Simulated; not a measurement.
Results of a calculation; reference values are marked as such.
Po+, 83 electrons, occupied as [Hg] 6p2 7d1 (not the ground configuration).

Level of theory: Dirac Kohn-Sham, PBE, spin-unpolarised, spherical densities, point nucleus; open shells are shared between the two j in proportion to 2j + 1 (a radial shooting solver on a logarithmic mesh with Libxc functionals).

Energy parts (Ry):
part                        energy
total                  -44493.8319
kinetic                 52300.2966
electron-nucleus      -112943.0433
Hartree                 16962.1818
exchange-correlation     -813.2670

Orbitals (lengths in bohr, moments of r in powers of bohr; r(max) is where P^2 peaks; r(90%) holds 90 % of the orbital's charge):
orbital	occ.	eigenvalue (Ry)	r(max)	<r^4>	<r>	r(90%)	small-component weight
1s1/2	2	-6844.898	0.009468	3.131e-07	0.01553	0.0285	1.03e-01
2s1/2	2	-1235.098	0.05545	0.00004441	0.06464	0.102	2.40e-02
2p1/2	2	-1187.033	0.04041	0.00002605	0.05291	0.0887	2.40e-02
2p3/2	4	-1006.443	0.04836	0.00004326	0.06208	0.101	2.10e-02
3s1/2	2	-300.5422	0.1561	0.001597	0.1681	0.248	8.09e-03
3p1/2	2	-278.8482	0.1452	0.001378	0.1587	0.239	8.04e-03
3p3/2	4	-238.2729	0.1612	0.002000	0.1754	0.263	7.15e-03
3d3/2	4	-202.9430	0.1250	0.001301	0.1521	0.237	7.04e-03
3d5/2	6	-194.3781	0.1293	0.001452	0.1571	0.243	6.80e-03
4s1/2	2	-70.73622	0.3500	0.03440	0.3698	0.530	2.82e-03
4p1/2	2	-61.26729	0.3472	0.03604	0.3704	0.538	2.72e-03
4p3/2	4	-51.20116	0.3793	0.05124	0.4052	0.587	2.38e-03
4d3/2	4	-35.85682	0.3697	0.05787	0.4079	0.607	2.17e-03
4d5/2	6	-33.97920	0.3793	0.06415	0.4189	0.623	2.09e-03
4f5/2	6	-14.02504	0.3325	0.08914	0.4261	0.672	1.73e-03
4f7/2	8	-13.58570	0.3369	0.09418	0.4321	0.682	1.70e-03
5s1/2	2	-13.69036	0.7540	0.7710	0.8100	1.15	7.90e-04
5p1/2	2	-10.36040	0.7870	1.013	0.8594	1.23	7.01e-04
5p3/2	4	-8.36551	0.8622	1.499	0.9466	1.36	5.91e-04
5d3/2	4	-3.67706	0.9814	3.721	1.148	1.71	4.04e-04
5d5/2	6	-3.42243	1.010	4.270	1.186	1.77	3.80e-04
6s1/2	2	-2.24519	1.763	28.20	1.977	2.84	1.46e-04
6p1/2	0.666667	-1.48592	2.013	54.58	2.308	3.36	1.05e-04
6p3/2	1.33333	-1.25160	2.243	82.99	2.567	3.73	8.48e-05
7d3/2	0.4	-0.22111	9.338	13490	9.493	13.2	8.78e-06
7d5/2	0.6	-0.21753	9.474	14080	9.582	13.3	8.92e-06

The highest occupied level is 7d5/2 at -2.960 eV. Summed over all electrons, <r^2> = 153.7 bohr^2, which gives a Langevin (diamagnetic) susceptibility term of -122 x 10^-6 cm^3/mol.

Timing: the calculation behind this needed 0.15 s (wall time) on one thread (processor not recorded).
